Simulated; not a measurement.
Reactions of CH$_{5}$BClN (`CB(N)Cl`).

Isolated molecules relaxed with PBE0-D4/def2-TZVP; ΔE leaves out vibrations. CCSD(T)/CBS adds triple-zeta CCSD(T) − MP2 to the extrapolated MP2 energy (def2 sets, frozen cores). This one scheme is used for every species. Functionals use def2-TZVPP. def2 core potentials past Kr. For Br, In, Sn outer-core shells are correlated without core-valence functions, which leaves a few kJ/mol of doubt a bond. Scalar relativity is left out up to krypton. One conformer a species, not always the lowest.

```tsv
reaction	CCSD(T)/CBS(def2) (kJ/mol)
`CB(N)Cl` + `[SiH3][SiH3]` → `CB(N)[SiH2][SiH3]` + HCl	103
`CB(N)Cl` + HCl → `CB(Cl)Cl` + NH₃	41
`CB(N)Cl` + `N=C=O` → `CB(Cl)N=C=O` + NH₃	22
`CB(N)Cl` + HBr → `NB(Cl)Br` + CH₄	?
`CB(N)Cl` + `CCl` → `CB(N)CCl` + HCl	90
`CB(N)Cl` + `C[S][Sn][O][SiH3]` → `CSB(C)N` + `[SiH3][O][Sn][Cl]`	?
`CB(N)Cl` + `OC=S` → `NB(Cl)OC=S` + CH₄	-98
`CB(N)Cl` + H₂ → `CBN` + HCl	73
`CB(N)Cl` + CH₃NH₂ → `CNB(C)N` + HCl	?
`CB(N)Cl` + `[SiH3][SiH2][InH2]` → `CB(N)[SiH2][SiH3]` + `[Cl][InH2]`	9
```

Question: Fill in the missing values. (An estimate is asked.)

Answer: Computed: `CB(N)Cl` + HBr → `NB(Cl)Br` + CH₄: -68.3 kJ/mol; `CB(N)Cl` + `C[S][Sn][O][SiH3]` → `CSB(C)N` + `[SiH3][O][Sn][Cl]`: -13.9 kJ/mol; `CB(N)Cl` + CH₃NH₂ → `CNB(C)N` + HCl: +3.0 kJ/mol.

Largest T1 diagnostic: 0.018, for `N=C=O`.

Wall times of runs on species here (2 to 15 atoms): PBE0-D4/def2-TZVPP single point (24 runs), 0.05 to 8 s each on 2 to 4 threads, plus one NVIDIA H100 GPU for one of the runs; PBE0-D4/def2-TZVP vibrational analysis (19 runs), 0.15 s to 3 min each on 2 to 4 threads. They ran on various AMD EPYC, Arm Neoverse and Intel Xeon processors (where recorded). Some hosts and some GPUs were shared, and the program was a development build.
